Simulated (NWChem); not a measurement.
```
            SMILES  formula       geometry optimised at
-  ---------------  -------  --------------------------
A  C(=O)[C@@H](C)S   C3H6OS               PBE0/def2-SVP
B       C/C=C(\C)F    C4H7F               PBE0/def2-SVP
C           CCCC#N    C4H7N  B3LYP/6-31G* (spherical d)
D       C1C(CN1)=C    C4H7N  B3LYP/6-31G* (spherical d)
```

Rank by dipole moment, lowest first, as NWChem gives it at CAM-B3LYP/def2-TZVP. Flexible species stand in one conformer each, which need not be the lowest.

D (1.35 D), B (1.75 D), A (2.86 D), C (4.30 D)
